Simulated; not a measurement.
Consider the cleavage of the Ge–Si bond: `CB1O[SiH]1[GeH3]` + `NBS` → `NB[S][GeH3]` + `CB1O[SiH2]1`.

Gas-phase electronic energies from the program, PBE0-D4/def2-TZVP geometries. CCSD(T)/CBS adds triple-zeta CCSD(T) − MP2 to the extrapolated MP2 energy (def2 sets, frozen cores). DFT in def2-TZVPP. For Ge outer-core shells are correlated without core-valence functions, which leaves a few kJ/mol of doubt a bond. Scalar relativity is left out up to krypton. One conformer a species, not always the lowest.

```json
{"level": "PBE0", "ΔE (eV)": "-0.19"}
{"level": "MP2/def2-QZVPP", "ΔE (eV)": "-0.32"}
```

Question: What does CCSD(T)/CBS give? (Estimate.)

Answer: Computed: -0.25 eV. The listed levels differ from it by 0.06, -0.07 eV.

Largest T1 diagnostic among the species: 0.015.

From PBE to PBE0 (25 % exact exchange), in def2-TZVPP and without D4, ΔE moves by −0.05 eV. In def2-TZVPP, CCSD(T) changes the Hartree–Fock value by +0.12 eV (the triples alone add +0.01 eV) and MP2 changes it by +0.05 eV.

CCSD(T)/CBS has its own doubt, a few kJ/mol and more with outer-core shells, so smaller differences from it don't rank the levels.

Wall-clock times of runs on species here (7 to 12 atoms): PBE0-D4/def2-TZVPP single point (4 runs), 1.6 to 4 s each; PBE0-D4/def2-TZVP vibrational analysis (3 runs), 53 to 90 s each. They ran on 2 to 4 threads of Arm Neoverse V2 or Intel Xeon 6975P-C (where recorded). Some hosts were shared, and the program was a development build.
